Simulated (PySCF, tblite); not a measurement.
Isomers of C8H13P. All values are computed: GFN2-xTB (tblite) harmonic vibrations without scaling, gas phase. This tight-binding method is rough: wavenumbers can miss measured ones by several per cent, in bad cases by 10 to 20. Modes of hydrogen on phosphorus can be 10 to 20 % off. One conformer each.

Electronic energies: PBE0/pcSseg-1 single points on the GFN2-xTB geometries (PySCF, gas phase).

| SMILES | electronic energy, lowest = 0 (kJ/mol) |
| --- | --- |
| CCc1c[pH]c(CC)c1 | 19.7 |
| CC(C)P1C=CCC=C1 | 44.1 |
| C=CC1=C(C)CP(C)C1 | 10.9 |
| CC#CP1CCCCC1 | 72.0 |
| CCp1cc(C)cc1C | 0.0 |
| C=CC1=C(C)P1C(C)C | 155.3 |
| C=C[P@]1(=CC)C=CCC1 | 253.1 |
| C=C(C)P1CCC=C1C | 40.4 |

**Question.** How do GFN2-xTB zero-point energies change the relative energies?

**Answer.** 
```tsv
SMILES	ZPE (kJ/mol)	of it from modes above 1550 cm⁻¹	electronic (kJ/mol)	with ZPE, lowest = 0 (kJ/mol)	lowest mode (cm⁻¹)	rings
CCp1cc(C)cc1C	483.6	253.6	0.0	0.0	61	1
C=CC1=C(C)CP(C)C1	481.1	253.9	10.9	8.5	63	1
CCc1c[pH]c(CC)c1	483.3	239.7	19.7	19.4	37	1
C=C(C)P1CCC=C1C	483.5	254.2	40.4	40.4	51	1
CC(C)P1C=CCC=C1	486.0	253.0	44.1	46.6	48	1
CC#CP1CCCCC1	489.6	244.3	72.0	78.0	21	1
C=CC1=C(C)P1C(C)C	479.0	255.3	155.3	150.8	30	1
C=C[P@]1(=CC)C=CCC1	474.8	252.8	253.1	244.3	58	1
```

The zero-point energies span 14.8 kJ/mol, from `C=C[P@]1(=CC)C=CCC1` to `CC#CP1CCCCC1`. The order is unchanged.

**Question.** And how do the electronic energies of GFN2-xTB itself compare?

**Answer.** `CCp1cc(C)cc1C` 5.4; `C=CC1=C(C)CP(C)C1` 17.1; `CCc1c[pH]c(CC)c1` 0.0; `C=C(C)P1CCC=C1C` 45.5; `CC(C)P1C=CCC=C1` 51.4; `CC#CP1CCCCC1` 50.7; `C=CC1=C(C)P1C(C)C` 176.8; `C=C[P@]1(=CC)C=CCC1` 246.5 kJ/mol, lowest = 0. Against the energies above, taken from the same isomer `CCp1cc(C)cc1C`, the largest difference is 26.7 kJ/mol.

**Question.** What do entropy and thermal enthalpy add at 298.15 K and 1 bar (rigid rotor, harmonic oscillator, one conformer each)?

**Answer.** 
| SMILES | point group | symmetry number | S (J/(mol K)) | H − H(0) (kJ/mol) | ZPE + H − H(0) − TS (kJ/mol) |
| --- | --- | --- | --- | --- | --- |
| CCp1cc(C)cc1C | C1 | 1 | 437.4 | 32.38 | 385.5 |
| C=CC1=C(C)CP(C)C1 | C1 | 1 | 424.8 | 31.15 | 385.6 |
| CCc1c[pH]c(CC)c1 | C1 | 1 | 426.6 | 30.46 | 386.6 |
| C=C(C)P1CCC=C1C | C1 | 1 | 428.0 | 31.41 | 387.3 |
| CC(C)P1C=CCC=C1 | C1 | 1 | 416.2 | 29.95 | 391.9 |
| C=CC1=C(C)P1C(C)C | C1 | 1 | 461.9 | 34.82 | 376.1 |
| C=C[P@]1(=CC)C=CCC1 | C1 | 1 | 430.0 | 31.74 | 378.3 |

Not tabulated: `CC#CP1CCCCC1` (lowest mode only 21 cm⁻¹).

Wall times with 22 atoms in the input, where recorded: PBE0/pcSseg-1 NMR shielding in PySCF (8 runs), 33 s to 2.6 min each. They ran on one thread of Arm Neoverse V1 (where recorded). The times give a sense of scale. Some hosts were shared with other jobs, which can slow a run.
